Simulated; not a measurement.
Values are calculated unless marked as measured or tabulated.
The californium ion Cf64+, 34 electrons, occupied as [Ar] 3d10 4s2 4p4 (the NIST ground configuration). Level of theory: scalar-relativistic Kohn-Sham, PBE, spin-polarised, spherical densities, finite nucleus; open shells are filled with parallel spins first (spin-orbit coupling, left out, can overturn this in heavy ions); Fermi nuclear charge, rms radius 5.84 fm (estimated from 0.836 A^(1/3) + 0.57 fm) (a radial shooting solver on a logarithmic mesh with Libxc functionals).

Unscreened Slater integrals over Kohn-Sham orbitals (hartree). They are taken over the spin-up orbitals.

F0(4p,4p): 3.2399
F2(4p,4p): 1.6719
F0(4p,4s): 3.3186
G1(4p,4s): 2.2039
F0(4p,3d): 4.0872
F2(4p,3d): 1.2164
G1(4p,3d): 0.39232
G3(4p,3d): 0.40125
F0(4s,4s): 3.4082
F0(4s,3d): 4.2388
G2(4s,3d): 0.42986
F0(3d,3d): 7.2666
F2(3d,3d): 3.7313
F4(3d,3d): 2.4077

Derived for the open shells (J is the average intra-shell exchange parameter used in DFT+U). 4p: J = F2/5 = 0.3344 hartree.

Time and hardware: the run behind this took 0.19 s of wall time on one thread (processor not recorded).
